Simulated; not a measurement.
Polarisability of the radium ion Ra2+, [Rn], at imaginary frequency. Method: scalar-relativistic Kohn-Sham, exchange-only LDA, spin-unpolarised, spherical densities, finite nucleus; Fermi nuclear charge, rms radius 5.7211 fm; computed with a radial shooting solver on a logarithmic mesh with Libxc functionals. Response by self-consistent Sternheimer equations with the Hartree and adiabatic exchange-only LDA kernel, the relativistic mass of each level held fixed and spin-orbit coupling left out.

| w (hartree) | alpha1(iw) (bohr^3) | alpha2(iw) (bohr^5) |
|---|---|---|
| 0.00266 | 14.11 | 71.21 |
| 0.0143 | 14.11 | 71.19 |
| 0.0360 | 14.08 | 71.09 |
| 0.0697 | 13.99 | 70.75 |
| 0.118 | 13.78 | 69.90 |
| 0.186 | 13.33 | 68.06 |
| 0.280 | 12.46 | 64.49 |
| 0.413 | 11.02 | 58.23 |
| 0.605 | 8.945 | 48.65 |
| 0.892 | 6.507 | 36.35 |
| 1.35 | 4.199 | 23.51 |
| 2.12 | 2.410 | 12.78 |
| 3.59 | 1.195 | 5.620 |
| 6.94 | 0.4522 | 1.825 |
| 17.5 | 0.1054 | 0.3319 |

Static values: alpha1 = 14.11 bohr^3 (2.091 angstrom^3; uncoupled 24.21), alpha2 = 71.21 bohr^5, alpha3 = 704.1 bohr^7. C6 = 127.3, C8 = 3345, triple-dipole C9 = 1281 atomic units. One-pole (London) frequency 4 C6 / (3 alpha1^2) = 0.852 hartree, against 1.009 for minus the highest occupied eigenvalue.

Timing: the run behind this took 2.6 s of wall time on one thread (processor not recorded).
